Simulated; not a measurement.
Reaction (formal exchange of groups at a Ge–Si bond): `CO[SiH](O)[GeH2][OH]` + `C#CC` → `C#[C][GeH2][OH]` + `CO[SiH](C)O`

Program: an electronic-structure code. Geometries: PBE0-D4/def2-TZVP. ΔE: electronic, gas phase. CCSD(T)/CBS is the MP2 limit (def2-TZVPP, def2-QZVPP) plus CCSD(T) − MP2 in def2-TZVPP, frozen cores. This one scheme is used for every species. Functionals use def2-TZVPP. B3LYP here is the variant with VWN-RPA as its local correlation; programs differ in this. For Ge outer-core shells are correlated without core-valence functions, which leaves a few kJ/mol of doubt a bond. Scalar relativity is left out up to krypton. One conformer a species, not always the lowest.

```csv
level,ΔE (kJ/mol)
PBE-D4,-13.6
PBE,-15.0
PBE0,-21.8
B3LYP,-25.7
CCSD/def2-TZVPP,-42.4
CCSD(T)/def2-TZVPP,-41.8
SCS-MP2/def2-QZVPP,-44.9
HF/CBS(def2),-47.9
```

(1) What does CCSD(T)/CBS give? (Best estimate.)

Largest T1 diagnostic among the species: 0.012.

Answers

(1) The calculation gave: -36.8 kJ/mol. The listed levels differ from it by 23.2, 21.8, 15.0, 11.1, -5.6, -5.0, -8.1, -11.1 kJ/mol.

From PBE to PBE0 (25 % exact exchange), in def2-TZVPP and without D4, ΔE moves by −6.8 kJ/mol.

CCSD(T)/CBS has its own doubt, a few kJ/mol and more with outer-core shells, so smaller differences from it don't rank the levels.

Wall times of runs on species here (7 to 14 atoms): PBE-D4/def2-TZVPP single point (4 runs), 0.7 to 15 s each on 2 to 4 threads, plus one NVIDIA H100 GPU for 2 of the runs; PBE0-D4/def2-TZVP vibrational analysis (2 runs), 21 s to 2.4 min each on 2 to 4 threads. They ran on AMD EPYC 7R13 or Arm Neoverse V1. The hosts and some GPUs were shared, so the times are rough. The program was a development build.
